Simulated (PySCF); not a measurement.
Species: Ge2H7N.
Structure used (GFN2-xTB), in Å, numbered top down from 1:
```
atom  x, y, z in Å
Ge1   -1.613   -0.016   -0.001
N2     0.049    0.720   -0.057
Ge3    1.595   -0.238   -0.072
H4    -1.683   -0.996   -1.125
H5    -2.581    1.110   -0.184
H6    -1.909   -0.730    1.291
H7     0.121    1.611    0.412
H8     1.483   -1.212   -1.197
H9     1.846   -0.991    1.207
H10    2.701    0.746   -0.297
```

The closed-shell ground state was solved at several levels (PySCF, density fitting, gas phase). The calculation is non-relativistic and has no spin–orbit coupling, an omission that weighs most on germanium.

| level | basis functions | total energy (Eh) | HOMO (eV) | LUMO (eV) | gap (eV) | dipole (D) |
| --- | --- | --- | --- | --- | --- | --- |
| B3LYP/def2-SVPD | 152 | -4212.4956 | -6.86 | -0.33 | 6.53 | 0.62 |
| PBE0/pcSseg-1 | 134 | -4211.9191 | -7.06 | 0.30 | 7.36 | 0.67 |

(1) Estimate the row for B3LYP/pcJ-1 (pcSseg-1 on Ge), a basis of 179 functions; the other rows only guide the guess.

(2) Over all these levels, which gives the widest orbital gap and which the narrowest?

(3) How far do the dipole and the HOMO energy spread over the levels?

## Answers

(1) Total energy -4212.6391 Eh, HOMO -6.80 eV, LUMO 0.10 eV, gap 6.90 eV, dipole 0.71 D.

(2) PBE0/pcSseg-1 (global hybrid, 25 % exact exchange) has the widest, 7.36 eV, and B3LYP/def2-SVPD (global hybrid, 20 % exact exchange) the narrowest, 6.53 eV. Functional and basis both differ between the two, so the spread mixes both effects.

(3) The dipole runs from 0.62 to 0.71 D (mean 0.67 D) and the HOMO from -7.06 to -6.80 eV.

Timing: 3 timed runs behind this (inputs of 10 atoms) took 11 to 22 s of wall time each, on one thread (processor not recorded). Of these: PBE0/pcSseg-1 NMR shielding, 11 s; TDDFT B3LYP/def2-SVPD, 18 s. Each time covers all that its run computed.
